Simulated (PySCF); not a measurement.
# `C=Cc1cnnc(C)c1F`: 4 charge schemes on one density

C7H7FN2.
Atom-mapped SMILES: `[CH2:1]=[CH:2][c:3]1[cH:4][n:5][n:6][c:7]([CH3:8])[c:9]1[F:10]` (hydrogens: H11, H12 on C1; H13 on C2; H14 on C4; H15, H16, H17 on C8)

Structure used (GFN2-xTB), in Å, numbered top down from 1:
```
atom  x, y, z in Å
C1     3.2184   -0.0632   -0.0098
C2     2.0306   -0.6527    0.0417
C3     0.7649    0.0425    0.2234
C4     0.6381    1.3510    0.7278
N5    -0.5115    1.9635    0.8764
N6    -1.6293    1.3794    0.5631
C7    -1.6481    0.1422    0.0969
C8    -2.9687   -0.4675   -0.2307
C9    -0.4494   -0.5578   -0.0825
F10   -0.4863   -1.8154   -0.5666
H11    3.3392    1.0037    0.0728
H12    4.1185   -0.6354   -0.1533
H13    1.9498   -1.7252   -0.0811
H14    1.5058    1.9161    1.0334
H15   -3.7566    0.2449   -0.0082
H16   -3.1177   -1.3758    0.3515
H17   -3.0047   -0.7384   -1.2850
```

Density: PBE0/pcSseg-1 (PySCF); schemes: Mulliken, IAO, Hirshfeld and ESP-fitted. Isolated species at its GFN2-xTB geometry (one conformer only).

Tabulate the Mulliken, IAO, Hirshfeld and ESP-fitted charges.

In e:

| atom | environment | Mulliken | IAO | Hirshfeld | ESP-fitted |
| --- | --- | --- | --- | --- | --- |
| C1 | terminal =CH2 carbon | -0.100 | -0.284 | -0.075 | -0.417 |
| C2 | alkene CH carbon | -0.101 | -0.147 | -0.047 | -0.160 |
| C3 | substituted aromatic carbon | -0.375 | -0.041 | -0.010 | -0.055 |
| C4 | aromatic CH next to a ring nitrogen | +0.227 | -0.031 | +0.012 | +0.352 |
| N5 | pyridine-type nitrogen | -0.231 | -0.155 | -0.115 | -0.390 |
| N6 | pyridine-type nitrogen | -0.235 | -0.163 | -0.104 | -0.316 |
| C7 | substituted aromatic carbon | -0.083 | +0.098 | +0.051 | +0.528 |
| C8 | benzylic-type carbon | -0.166 | -0.436 | -0.121 | -0.548 |
| C9 | aromatic C–F carbon | +0.442 | +0.274 | +0.093 | +0.087 |
| F10 | aryl fluorine | -0.265 | -0.260 | -0.058 | -0.163 |
| H11 | vinylic hydrogen | +0.132 | +0.152 | +0.053 | +0.206 |
| H12 | vinylic hydrogen | +0.131 | +0.165 | +0.058 | +0.198 |
| H13 | vinylic hydrogen | +0.110 | +0.165 | +0.048 | +0.187 |
| H14 | aromatic hydrogen | +0.096 | +0.165 | +0.058 | +0.035 |
| H15 | methyl hydrogen | +0.141 | +0.174 | +0.054 | +0.144 |
| H16 | methyl hydrogen | +0.138 | +0.162 | +0.051 | +0.153 |
| H17 | methyl hydrogen | +0.139 | +0.162 | +0.051 | +0.159 |

Mean size of the charges over all atoms: ESP-fitted 0.241 e, Mulliken 0.183 e, IAO 0.179 e, Hirshfeld 0.062 e. Each set sums to the total charge, 0, to within 0.001 e. The Hirshfeld scheme divides the density at each point in proportion to the densities of the neutral, spherically averaged free atoms.

Lowest charge. The schemes don't all agree: Mulliken C3 (-0.375); IAO C8 (-0.436); Hirshfeld C8 (-0.121); ESP-fitted C8 (-0.548).

Highest charge. The schemes don't all agree: Mulliken C9 (+0.442); IAO C9 (+0.274); Hirshfeld C9 (+0.093); ESP-fitted C7 (+0.528).

How closely do the schemes follow one another over all atoms?

Correlation coefficient and root-mean-square difference: IAO with Hirshfeld 0.94, 0.138 e; Hirshfeld with ESP-fitted 0.86, 0.228 e; IAO with ESP-fitted 0.80, 0.173 e; Mulliken with Hirshfeld 0.77, 0.160 e; Mulliken with IAO 0.74, 0.148 e; Mulliken with ESP-fitted 0.59, 0.234 e.

Sum the charges by element, for elements with more than one atom.

```
element  atoms  Mulliken     IAO  Hirshfeld  ESP-fitted
      C      7    -0.156  -0.567     -0.096      -0.212
      N      2    -0.466  -0.319     -0.219      -0.706
      H      7    +0.887  +1.145     +0.374      +1.081
```

The PBE0/pcSseg-1 NMR shielding run behind this (17 atoms in its input) took 47 s of wall time on one thread of Arm Neoverse V1, with a peak memory of 0.91 GiB. The host was shared with other jobs.
